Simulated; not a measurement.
Reaction (formal exchange of groups at the Si–C bond): `CC[SiH2]N` + `CS[SiH](N)Cl` → `N[SiH2]S[SiH](N)Cl` + propane

Isolated molecules relaxed with PBE0-D4/def2-TZVP; ΔE leaves out vibrations. CCSD(T)/CBS is the MP2 limit (def2-TZVPP, def2-QZVPP) plus CCSD(T) − MP2 in def2-TZVPP, frozen cores. Functionals use def2-TZVPP. B3LYP here is the variant with VWN-RPA as its local correlation; programs differ in this. Each species was taken in one conformer, which may not be the lowest.

`CC[SiH2]N`:

```xyz
13

C    -0.113    0.614    1.847
C    -0.677    0.080    0.534
Si    0.618   -0.103   -0.804
N    -0.092   -0.744   -2.238
H     0.327    1.606    1.718
H    -0.886    0.698    2.615
H     0.670   -0.039    2.241
H    -1.469    0.734    0.155
H    -1.145   -0.899    0.694
H     1.734   -0.925   -0.235
H     1.195    1.217   -1.181
H    -0.524   -1.654   -2.223
H     0.362   -0.584   -3.123
```

`CS[SiH](N)Cl`:

Cartesian coordinates in Å:
```
C -1.650 -0.885 0.003
S -1.300 0.722 -0.771
Si 0.611 1.110 0.030
N 1.674 -0.174 -0.316
Cl 0.628 1.243 2.086
H -2.521 -1.297 -0.506
H -0.805 -1.561 -0.116
H -1.877 -0.755 1.060
H 0.964 2.452 -0.488
H 2.463 -0.367 0.279
H 1.813 -0.487 -1.262
```

`N[SiH2]S[SiH](N)Cl`:

Z-matrix (Å, degrees):
```
Si
S 1 2.172
N 1 1.706 2 117.3
H 1 1.481 2 108.0 3 123.0
H 1 1.482 2 102.5 3 -119.6
Si 2 2.107 1 98.4 3 -46.5
H 3 1.009 1 117.1 2 69.3
H 3 1.008 1 119.0 2 -67.8
N 6 1.710 2 109.5 1 -36.8
Cl 6 2.063 2 114.2 1 79.9
H 6 1.480 2 106.6 1 -164.9
H 9 1.008 6 119.5 2 166.0
H 9 1.008 6 119.3 2 -50.5
```

`CCC`:

```xyz
11

C    -0.189    1.261   -0.159
C    -0.259   -0.214   -0.514
C     0.381   -1.102    0.540
H     0.849    1.589   -0.048
H    -0.699    1.463    0.787
H    -0.654    1.884   -0.927
H    -1.306   -0.507   -0.652
H     0.230   -0.382   -1.479
H     0.321   -2.159    0.268
H    -0.111   -0.979    1.509
H     1.437   -0.853    0.675
```

```csv
level,ΔE (eV)
PBE-D4,-1.04
B3LYP-D4,-1.03
ωB97X-V,-1.02
B2PLYP,-1.00
PBE,-0.98
CCSD(T)/def2-TZVPP,-1.04
HF/def2-QZVPP,-0.97
SCS-MP2/def2-QZVPP,-1.03
```

(1) What does CCSD(T)/CBS give? (Best estimate.)

Largest T1 diagnostic among the species: 0.011.

Results:

(1) The program gave: -1.03 eV. The listed levels differ from it by -0.01, 0.00, 0.01, 0.03, 0.05, -0.01, 0.06, 0.00 eV.

The D4 term adds −0.09 eV with B3LYP and −0.05 eV with PBE0; it sums over pairs of atoms, weighted by their polarisabilities, and B3LYP, whose exchange is more repulsive, gets the larger term. In def2-TZVPP, CCSD(T) changes the Hartree–Fock value by −0.05 eV (the triples alone add −0.01 eV) and MP2 changes it by −0.10 eV.

CCSD(T)/CBS has its own doubt, a few kJ/mol and more with outer-core shells, so smaller differences from it don't rank the levels.

Wall-clock times of runs on species here (11 to 13 atoms): PBE-D4/def2-TZVPP single point (4 runs), 2.4 to 3.8 s each on 2 to 4 threads, plus one NVIDIA H100 GPU for one of the runs; B3LYP-D4/def2-TZVPP single point (4 runs), 3.8 to 6.5 s each on 2 to 4 threads, plus one NVIDIA H100 GPU for one of the runs; PBE0-D4/def2-TZVP relaxation (4 runs), 12 to 59 s each on 2 to 4 threads, plus one NVIDIA H100 GPU for one of the runs; PBE0-D4/def2-TZVP vibrational analysis (3 runs), 1.7 to 2.6 min each on 2 to 4 threads. They ran on various AMD EPYC and Arm Neoverse processors (where recorded). Some hosts and some GPUs were shared, so the times are rough. The program was a development build.
